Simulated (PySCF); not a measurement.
Species: Sn2O4 started as a ring, charge 0, multiplicity 1, gas phase. Level: ωB97X-D3(BJ)/def2-SVP // PBE0-D3(BJ)/def2-SVP (PySCF). The multiplicity was assumed; other spin states weren't computed. def2 core potentials replace the inner electrons of Sn. 1 Ha = 27.2114 eV.

Relaxed geometry of the parent:
```xyz
6

Sn     1.3611     0.0003     0.6185
Sn    -1.3611    -0.0003    -0.6185
O     -0.0036     1.3354     0.0074
O      0.0035    -1.3354    -0.0073
O      3.0282     0.0004     1.3760
O     -3.0281    -0.0005    -1.3761
```

```json
[
 {"state (all at the geometry of the parent)": "parent, N electrons", "total energy (Ha)": "-729.33189"},
 {"state (all at the geometry of the parent)": "N − 1 electrons", "total energy (Ha)": "-728.93234"},
 {"state (all at the geometry of the parent)": "N + 1 electrons", "total energy (Ha)": "-729.39601"}
]
```

The lowest singlet excitation (Tamm–Dancoff, same level and geometry) is 3.43 eV; the HOMO lies at -10.83 eV against the vacuum level. Excitations are Tamm–Dancoff values on a coarser integration grid. The basis has no diffuse functions, so Rydberg states are missing or too high.

Question: Work out the vertical ionisation energy, the vertical electron affinity and the fundamental gap. How much is the lowest singlet exciton bound, and how far is −ε(HOMO) from the ionisation energy?

Answer: IE = E(N − 1) − E(N) = 0.39955 Ha = 10.87 eV. EA = E(N) − E(N + 1) = 0.06412 Ha = 1.74 eV. Both are measured against an electron at rest far away. Fundamental gap IE − EA = 9.13 eV. The basis has no diffuse functions, which puts the anion too high, so the affinity is too small and the gap too large. Exciton binding = fundamental gap − S1 = 9.13 − 3.43 = 5.70 eV for the lone molecule; screening in a film lowers it. IE − (−ε(HOMO)) = 10.87 − 10.83 = 0.04 eV, which is zero for the exact functional.
